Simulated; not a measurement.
All-electron atom: the potassium ion K14+ in 1s1 2s2 2p2 (not the ground configuration).

All-electron calculation, scalar-relativistic Kohn-Sham, BLYP, spin-polarised, spherical densities, finite nucleus; open shells are filled with parallel spins first; Fermi nuclear charge, rms radius 3.4349 fm. Program: a radial shooting solver on a logarithmic mesh with Libxc functionals.

Energy parts (hartree):
part                      energy
total                 -330.72594
kinetic                333.16711
electron-nucleus      -694.49762
Hartree                 44.84138
exchange-correlation   -14.23682

Orbitals (lengths in bohr, moments of r in powers of bohr; <r^-3> diverges for s and p1/2; r(max) is where P^2 peaks; r(90%) holds 90 % of the orbital's charge):
orbital  occ.  eigenvalue (hartree)   r(max)      <r^4>  <r^-3>  r(90%)
1s up       1             -161.5183  0.05226  0.0001790       -   0.141
2s up       1             -33.04386   0.2890    0.03010       -   0.518
2s down     1             -32.29078   0.2923    0.03173       -   0.525
2p up       2             -31.53290   0.2275    0.01993   233.6   0.468

The highest occupied level is 2p up at -858.05 eV. Spin moment in Bohr magnetons: 3.

Empty levels of this run are not shown, since the potential may be unsettled where no density lies.

Time and hardware: the calculation behind this took 0.18 s of wall time on one thread (processor not recorded).
